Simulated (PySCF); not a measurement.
H$_{4}$Al$_{2}$Br$_{2}$, singlet, geometry from GFN2-xTB (such geometries of metal compounds can be far from the true shape).

Input for PySCF:
```python
from pyscf import gto, scf

mol = gto.Mole()
mol.atom = '''
    Al    1.64227648    0.01034477    0.00404485
    Al   -1.64222018   -0.01035584   -0.01417910
    Br   -0.01129434    1.79173184    0.00034362
    H     2.30932075    0.01610151    1.38494013
    H     2.31132164    0.01300120   -1.37615828
    Br    0.01126808   -1.79172667    0.00438368
    H    -2.32456560   -0.01310367    1.35922913
    H    -2.29588952   -0.01603586   -1.40172127
'''
mol.basis = 'def2-svp'
mol.verbose = 4
mol.build()

mf = scf.RHF(mol)
mf = mf.density_fit(auxbasis='def2-universal-jkfit')
mf.kernel()
```

What does this run give for the total energy, HOMO-LUMO gap, number of basis functions, nuclear repulsion energy, Mulliken (on the basis functions themselves) charges in atom order, HOMO energy?


| Quantity | Value |
|---|---|
| total energy | -5630.3543 Eh |
| HOMO-LUMO gap | 13.44 eV |
| number of basis functions | 120 |
| nuclear repulsion energy | 675.5175 Eh |
| Mulliken (on the basis functions themselves) charges in atom order | Al1 0.90, Al2 0.90, Br3 -0.43, H4 -0.24, H5 -0.24, Br6 -0.43, H7 -0.24, H8 -0.24 |
| HOMO energy | -11.30 eV |
